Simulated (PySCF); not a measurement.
H₅PSi, charge +1, doublet, geometry from GFN2-xTB of the parent state (a state made from the parent by changing its charge; the spin is typed, not shown lowest).

Input for PySCF:
```python
from pyscf import gto, scf, dft

mol = gto.Mole()
mol.atom = '''
    Si   -1.058468    0.091799    0.221558
    P     1.099533   -0.072406   -0.339917
    H    -1.783741   -0.885060   -0.589350
    H    -1.478363    1.454937   -0.099984
    H    -1.306348   -0.172699    1.640990
    H     1.320502   -1.267441    0.319932
    H     1.573497    0.671163    0.725354
'''
mol.basis = '6-31g'
mol.charge = 1
mol.spin = 1
mol.verbose = 4
mol.build()

mf = dft.ROKS(mol)
mf.xc = 'pbe'
mf.kernel()
```

Problem. What does this run give for the total energy, <S^2>, nuclear repulsion energy, Mulliken (on the basis functions themselves) charges in atom order, number of basis functions?

Solution. 
| Item | Value |
|---|---|
| total energy | -633.0590 Eh |
| <S^2> | 0.750 |
| nuclear repulsion energy | 91.4630 Eh |
| Mulliken (on the basis functions themselves) charges in atom order | Si1 0.37, P2 0.24, H3 0.03, H4 0.03, H5 0.06, H6 0.13, H7 0.13 |
| number of basis functions | 36 |

These values belong to the state on which the SCF converged, which isn't shown to be the lowest.
